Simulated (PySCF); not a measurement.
C2H9AlO2, neutral, multiplicity 1. Atoms are numbered in the order given.

```xyz
14

Al    -0.7824     0.7279     0.7287
H     -0.3372     0.4994     2.2463
H     -2.2663     0.3040     0.2820
O     -0.0628     2.0524    -0.1416
H     -0.5930     2.6697    -0.6473
C      0.9041    -0.5328    -1.3873
O      0.3399    -0.6927    -0.0942
C      0.2924    -2.0188     0.3943
H      0.3026    -1.0732    -2.1367
H      0.8926     0.5469    -1.5819
H      1.9371    -0.9144    -1.3880
H      1.3061    -2.4494     0.4073
H     -0.3704    -2.6396    -0.2304
H     -0.0961    -1.9736     1.4203
```
Charge 0, spin multiplicity 1.

Geometry: PBE0-D3(BJ)/def2-SVP. The structure was generated by enumeration; whether it is a known compound was not checked.

Method: HF/pcSseg-1 in PySCF.

GIAO shieldings, no solvent; atoms listed in one row are averaged. δ = σ(ref) − σ: ¹H against TMS (σ = 31.99 ppm); ¹⁷O against H2O (σ = 333.0 ppm); ¹³C against TMS (σ = 192.6 ppm), references at their B3LYP-D3(BJ)/def2-TZVP geometries, non-relativistic.

Question: Estimate the chemical shifts. (An estimate is asked for; the answer gives what the named calculation found.)

Answer: 
| nucleus | atoms | count | δ (ppm) |
|---|---|---|---|
| ¹H | H9, H10, H11 | 3 | 4.14 |
| ¹H | H2, H3 | 2 | 3.83 |
| ¹H | H12, H13, H14 | 3 | 3.77 |
| ¹H | H5 | 1 | 1.05 |
| ¹⁷O | O4 | 1 | 8.7 |
| ¹⁷O | O7 | 1 | -25.2 |
| ¹³C | C6 | 1 | 56.7 |
| ¹³C | C8 | 1 | 55.3 |
